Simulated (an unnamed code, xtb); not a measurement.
Two isomers of C3H4BF3O2

We compare a, `FC(F)[C@@H]1BO[C@H](F)O1`, a singlet, with b, `FC(F)(F)[C@@H]1COBO1`, a singlet. Both are isolated molecules in the gas phase, relaxed with B3LYP-D3(BJ)/def2-SVP; the shapes shown needn't be the lowest conformers.

a (Å):

```xyz
13

C     0.1949   -2.0584    0.8870
C    -0.7755   -0.9677    0.4636
C    -1.0546    0.8315    1.8842
B    -0.0668    0.3391   -0.1003
F     0.6383   -2.7019   -0.2234
F     1.2734   -1.5023    1.5073
F    -0.2018    0.8326    2.9409
O    -0.3547    1.3354    0.7705
O    -1.4840   -0.4439    1.5989
H    -0.2557   -2.7915    1.5777
H    -1.5080   -1.4169   -0.2272
H     0.5852    0.5237   -1.0848
H    -1.9056    1.4845    2.1323
```

b (Å):

```xyz
13

C    -1.2609   -0.8008    0.7169
C    -0.7829   -0.3195   -0.6486
C     0.7649   -0.2705   -0.7559
B    -0.0946    1.8172   -0.9119
F    -0.7679   -0.0365    1.7038
F    -2.5919   -0.7907    0.8083
F    -0.8365   -2.0619    0.9222
O     1.0710    1.1192   -0.8505
O    -1.2084    1.0186   -0.8496
H    -1.2450   -0.9792   -1.3994
H     1.1278   -0.7901   -1.6557
H     1.2655   -0.7048    0.1219
H    -0.1528    3.0055   -1.0290
```

Quicker runs give these differences E(b) − E(a): GFN2-xTB −1.114 eV; HF/STO-3G −1.735 eV (at GFN2-xTB geometries); r2SCAN-D4/def2-SVP −1.657 eV (at GFN2-xTB geometries).

Q: Estimate E(b) − E(a) at the level CCSD(T)/def2-SVP + ΔMP2/def2-TZVPP.

A: Calculated at CCSD(T)/def2-SVP + ΔMP2/def2-TZVPP: E(b) − E(a) = −1.533 eV, so structure b lies lower.

Level by level:

| level | geometry | E(b) − E(a) (eV) | departure from the last row (eV) | job, with rough time for the two |
| --- | --- | --- | --- | --- |
| GFN2-xTB | GFN2-xTB | −1.114 | +0.420 | optimisation |
| HF/STO-3G | GFN2-xTB | −1.735 | −0.202 | single point, 0.44 s |
| r2SCAN-D4/def2-SVP | GFN2-xTB | −1.657 | −0.123 | single point, 4.5 s |
| B3LYP-D3(BJ)/def2-SVP | B3LYP-D3(BJ)/def2-SVP | −1.558 | −0.025 | optimisation, 52 s |
| HF/def2-SVP | B3LYP-D3(BJ)/def2-SVP | −1.538 | −0.004 | part of the CCSD(T) run |
| MP2/def2-SVP | B3LYP-D3(BJ)/def2-SVP | −1.681 | −0.147 | part of the CCSD(T) run |
| CCSD(T)/def2-SVP | B3LYP-D3(BJ)/def2-SVP | −1.632 | −0.098 | single point |
| CCSD(T)/def2-SVP + ΔMP2/def2-TZVPP | B3LYP-D3(BJ)/def2-SVP | −1.533 |  | single point, 2.4 min |

As drawn, b has 1 C–C, 1 B–O in place of 1 C–B, 1 C–O.

The levels shown agree on the order. The largest departure from CCSD(T)/def2-SVP + ΔMP2/def2-TZVPP is that of GFN2-xTB, 0.420 eV. The last row adds to CCSD(T) the change of the MP2 difference between the two basis sets, here +0.098 eV.

With thermal terms from frequencies at re-optimised GFN2-xTB minima (ideal gas, soft modes damped towards free rotors, one conformer each, 298.15 K, 1 atm): on the last row, ΔE + ΔZPE = −1.515, ΔH = −1.519, ΔG = −1.506 eV.

The correlated steps freeze 9 core orbitals. Codes used: unnamed code, xtb 6.7.1; the last row on 4 threads of Arm Neoverse V1 on a shared host.
